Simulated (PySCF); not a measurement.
Species: cyclopropylboronic acid, C3H7BO2.
SMILES: `OB(O)C1CC1`

Torsions of this conformer, `[OH:1][B:2]([OH:3])[CH:4]1[CH2:5][CH2:6]1`: O1–B2–C4–C5 145°, H–O1–B2–O3 180°, H–O3–B2–O1 0°.

The closed-shell ground state was solved at several levels (PySCF, density fitting, gas phase, non-relativistic). Isolated species at its GFN2-xTB geometry (one conformer only).

```tsv
level	basis functions	HOMO (eV)	LUMO (eV)	gap (eV)	dipole (D)
CAM-B3LYP/def2-SVPD	182	-9.65	0.65	10.30	1.34
PBE0/pcSseg-1	137	-8.17	1.26	9.43	1.38
```

Q: What might B3LYP/pcJ-1 (232 basis functions) give for the same quantities?

A: HOMO -7.89 eV, LUMO 0.87 eV, gap 8.76 eV, dipole 1.41 D.

Q: Over all these levels, which gives the widest orbital gap and which the narrowest?

A: CAM-B3LYP/def2-SVPD (range-separated hybrid) has the widest, 10.30 eV, and B3LYP/pcJ-1 (global hybrid, 20 % exact exchange) the narrowest, 8.76 eV. Functional and basis both differ between the two, so the spread mixes both effects.

Q: How far do the dipole and the HOMO energy spread over the levels?

A: The dipole runs from 1.34 to 1.41 D (mean 1.38 D) and the HOMO from -9.65 to -7.89 eV.

Wall-clock times with 13 atoms in the input: PBE0/pcSseg-1 NMR shielding, 14 s; TDDFT CAM-B3LYP/def2-SVPD, 27 s; B3LYP/pcJ-1 indirect spin-spin coupling, 29 s. They ran on one thread (processor not recorded). This isn't a like-for-like benchmark.
